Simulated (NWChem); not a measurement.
|  | SMILES | formula | geometry optimised at |
|---|---|---|---|
| A | C[CH](C)[Be][NH2] | C3H9BeN | B3LYP/6-31G* (spherical d) |
| B | [F][Ti](=[NH])[OH] | TiNH2OF | PBE-D3(BJ)/def2-SVP |
| C | C[S][Be][Br] | CH3BeBrS | B3LYP/6-31G* (spherical d) |
| D | C[Si](O)(F)F | CH4F2OSi | PBE0/def2-SVP |

**Question.** Rank by dipole moment, lowest first, as NWChem gives it at KT2/6-31G*. Flexible species stand in one conformer each, which need not be the lowest.

**Answer.** D (1.05 D), A (1.40 D), C (1.90 D), B (2.25 D)
